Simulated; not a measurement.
Values are calculated unless marked as measured or tabulated.
Task: All-electron atom: Bk2+ in [Rn] 5f9 (the NIST ground configuration). Level of theory: scalar-relativistic Kohn-Sham, LDA (Slater exchange, Perdew-Zunger correlation), spin-polarised, spherical densities, finite nucleus; open shells are filled with parallel spins first (spin-orbit coupling, left out, can overturn this in heavy ions); Fermi nuclear charge, rms radius 5.82 fm (estimated from 0.836 A^(1/3) + 0.57 fm) (a radial shooting solver on a logarithmic mesh with Libxc functionals). Some entries of the table are withheld. Estimate them.

orbital  occ.  eigenvalue (eV)  <r> (bohr)  <1/r> (bohr^-1)
1s down     1        -131976.6     0.01261            135.1
1s up       1        -131976.6     0.01261            135.1
2s up       1        -25203.95     0.05288            31.90
2s down     1        -25203.91     0.05288            31.90
2p up       3        -20550.10     0.05001            25.85
2p down     3        -20550.06     0.05000            25.85
3s up       1        -6480.830      0.1366            11.70
3s down     1        -6480.252      0.1366            11.70
3p up       3        -5204.685      0.1420            10.02
3p down     3        -5204.083      0.1420            10.02
3d up       5        -4182.186      0.1295            9.235
3d down     5        -4181.697      0.1295            9.236
4s up       1        -1710.252      0.2941            5.127
4s down     1        -1709.826      0.2941            5.127
4p up       3        -1294.062      0.3190            4.446
4p down     3        -1293.667      0.3190            4.446
4d up       5        -905.3509      0.3300            4.014
4d down     5        -904.9161      0.3300            4.015
4f up       7        -504.5543      0.3215            3.677
4f down     7        -503.9482      0.3214            3.677
5s up       1        -399.6021      0.6013            2.357
5s down     1        -397.7674      0.6005            2.362
5p up       3        -267.2834      0.6800            2.014
5p down     3        -265.0087      0.6789            2.019
5d up       5              (1)      0.7901            1.684
5d down     5              (2)      0.7889            1.688
6s up       1         -69.7499       1.325           0.9998
6s down     1         -67.3714       1.334           0.9920
6p up       3         -38.8368       1.663           0.7765
6p down     3         -37.1025       1.686           0.7643
5f up       7         -18.8794       1.211            1.109
5f down     2         -16.3953       1.246            1.090

Result: 
(1) 5d up eigenvalue (eV): -136.5565
(2) 5d down eigenvalue (eV): -133.9284

The run behind this needed 0.44 s of wall time on one thread (processor not recorded).
